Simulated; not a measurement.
A geometry optimisation was started from the structure below. Ge2H6O2, drawn as [OH][GeH2][O][GeH3].

```xyz
10

O      0.7489    -0.7926     0.5223
Ge    -0.9586    -1.0707     0.2632
O     -1.8921     0.3215    -0.2739
Ge     1.3864     0.7553     0.0087
H     -1.2133    -2.2487    -0.7289
H     -1.5734    -1.5220     1.6260
H     -1.4777     0.8750    -0.9659
H      0.4116     1.9319     0.1058
H      2.6432     1.0307     0.8976
H      1.9248     0.7194    -1.4548
```
Charge 0, spin multiplicity 1.

### Question
Does this structure survive relaxation with PBE0/def2-TZVP, restricted, and what comes out?

### Answer
After 30 energy evaluations the energy has fallen by 8.09 kcal/mol and the intended bonds are there. The end point (C1): minimum.

Final geometry:
```xyz
10

O      0.6855    -0.6713    -0.0095
Ge    -1.0354    -0.9777     0.2344
O     -1.9850     0.0971    -0.8142
Ge     1.5509     0.8725     0.1700
H     -1.2412    -2.4515    -0.1443
H     -1.4664    -0.5875     1.6534
H     -1.8905    -0.1117    -1.7464
H      0.8926     1.6960     1.2934
H      2.9962     0.4994     0.5279
H      1.4931     1.6343    -1.1645
```

Bonds are judged by distance (1.2 times the sum of covalent radii, 1.32 for bridging hydrogen, 1.5 where pieces are held stiffly; atoms across a flat four-ring of two O, N, S or halogen bridges, and doubly bridged s-block atoms, are not joined).
